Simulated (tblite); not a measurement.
Compound: C₅H₁₂FOPSi.
Geometry (GFN2-xTB, Å), atoms numbered from 1 in this order:
```xyz
21
C5H12FOPSi angstrom
C      2.6898   -0.4920    0.2318
P      1.0026   -0.1717   -0.4139
O      0.9346   -0.1257   -1.8798
C      0.4765    1.3992    0.3846
C     -0.9236    1.7434   -0.1097
Si    -2.1396    0.3865    0.3999
F     -3.5680    0.6630   -0.3061
C     -1.4799   -1.2904   -0.1778
C     -0.0516   -1.4900    0.3167
H      3.0303   -1.4436   -0.1732
H      2.7204   -0.5181    1.3166
H      3.3451    0.2941   -0.1399
H      0.5062    1.3039    1.4706
H      1.2008    2.1625    0.0833
H     -0.8903    1.8072   -1.2004
H     -1.2232    2.7264    0.2587
H     -2.4201    0.4052    1.8357
H     -1.4639   -1.3149   -1.2704
H     -2.1127   -2.1175    0.1504
H      0.3552   -2.4457   -0.0285
H      0.0024   -1.4647    1.4056
```

Computed with GFN2-xTB (tblite): harmonic, unscaled wavenumbers at the GFN2-xTB geometry, gas phase. Errors from tens to a few hundred cm⁻¹ against measured bands are possible. Modes of hydrogen on silicon can be 10 to 20 % off. One conformer, not necessarily the lowest.

Harmonic wavenumbers (cm⁻¹): 59.2, 144.2, 145.2, 154.0, 171.0, 187.1, 190.1, 237.4, 283.3, 320.4, 322.7, 368.2, 445.9, 608.8, 627.6, 660.5, 679.8, 690.8, 720.8, 753.6, 789.4, 800.9, 819.6, 824.2, 827.8, 863.8, 888.0, 1041.1, 1050.5, 1055.5, 1062.5, 1126.5, 1137.9, 1254.1, 1258.3, 1267.6, 1282.7, 1290.7, 1314.1, 1425.2, 1439.3, 1440.9, 1445.8, 1460.1, 1464.4, 2262.4, 2929.3, 2931.7, 2960.1, 2962.6, 2970.6, 2973.5, 2976.1, 2976.8, 3005.2, 3005.9, 3036.9.

A = 2296, B = 777.0, C = 705.8 MHz; mass 166.038 u (most abundant isotopes); point group Cs, symmetry number 1.

Q: What is the zero-point energy?

A: Half the sum of the wavenumbers: 35696 cm⁻¹ = 427.02 kJ/mol.

Q: Entropy at 298.15 K, 1 bar (ideal gas, RRHO, classical rotation)?

A: Translation 172.61, rotation 125.20, vibration 132.57: S = 430.4 J/(mol K).

Q: And Cp and H(298.15 K) − H(0)?

A: Cp = 186.38 J/(mol K), of which vibrations give 153.12 (their classical limit is 57 R = 473.9); H(298.15 K) − H(0) = 32.23 kJ/mol without the zero-point energy, 22.31 from vibrations.

Q: How do the functions run with temperature in this model?

A: 
```
T (K)  S (J/(mol K))  Cp (J/(mol K))  H − H(0) (kJ/mol)  G − H(0) (kJ/mol)  ln q(vib)
  150          331.4           110.8              10.25             -39.46       2.57
  250          399.8           161.6              23.85             -76.10       5.50
  400          492.1           234.6              53.73            -143.10      10.03
  600          601.6           305.4             108.23            -252.73      16.04
  900          739.1           371.6             210.63            -454.55      24.51
```

q(vib) and H(0) count from the zero-point level.

Q: Blend soft modes into free rotors: weight 1/[1 + (100 cm⁻¹/ν̃)⁴] for the oscillator and the rest for a rotor with moment μB/(μ + B), μ = h/(8π²ν), B = 10⁻⁴⁴ kg m². What vibrational entropy results?

A: 127.97 J/(mol K) in place of 132.57, which changes −T·S at 298.15 K by +1.37 kJ/mol.

Q: Which modes carry the vibrational entropy at 298.15 K?

A: 59.2 cm⁻¹: 18.76; 144.2 cm⁻¹: 11.50; 145.2 cm⁻¹: 11.44; 154.0 cm⁻¹: 10.97; 171.0 cm⁻¹: 10.14; 187.1 cm⁻¹: 9.44 J/(mol K); the other 51 give 60.32 together.

Q: What must be added to the electronic energy to get the Gibbs energy at 298.15 K and 1 bar?

A: ZPE + [H(298.15 K) − H(0)] − T·S = 427.02 + 32.23 − 128.32 = 330.93 kJ/mol.

Hindered rotation and anharmonicity are outside this model. Other conformers, if any are populated, would add a mixing term that is left out.
